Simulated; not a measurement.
Species: the thorium ion Th3+. Configuration: [Rn] 5f1. Method: scalar-relativistic Kohn-Sham, PBEsol, spin-polarised, spherical densities, finite nucleus; open shells are filled with parallel spins first (spin-orbit coupling, left out, can overturn this in heavy ions); Fermi nuclear charge, rms radius 5.7848 fm; computed with a radial shooting solver on a logarithmic mesh with Libxc functionals.

Radial electron density D(r) = 4 pi r^2 rho(r):

```
   r/bohr * D(r) (the largest magnitude, 175, reaches the edge; | marks zero)
 0.001004 |     *
 0.001339 |        *
 0.001801 |            *
 0.002421 |                 *
 0.003255 |                       *
 0.004377 |                              *
 0.005837 |                                    *
 0.007848 |                                       *
  0.01055 |                                       *
  0.01419 |                                    *
  0.01907 |                                   *
  0.02544 |                                        *
   0.0342 |                                                  *
  0.04598 |                                                      *
  0.06182 |                                               *
  0.08245 |                                           *
   0.1109 |                                                   *
    0.149 |                                              *
   0.2004 |                                *
   0.2694 |                                   *
   0.3593 |                                *
   0.4831 |                *
   0.6495 |           *
   0.8733 |        *
    1.174 |    *
    1.566 |  *
    2.105 |*
    2.831 *
    3.806 *
    5.117 *
```

D(r) has 4 maxima, at r = 0.00899, 0.0438, 0.122, 0.304 bohr, and minima at 0.0179, 0.0773, 0.215 bohr, inside which lie 1.85, 10.89, 30.02 electrons.

The calculation behind this took 0.41 s of wall time on one thread (processor not recorded).
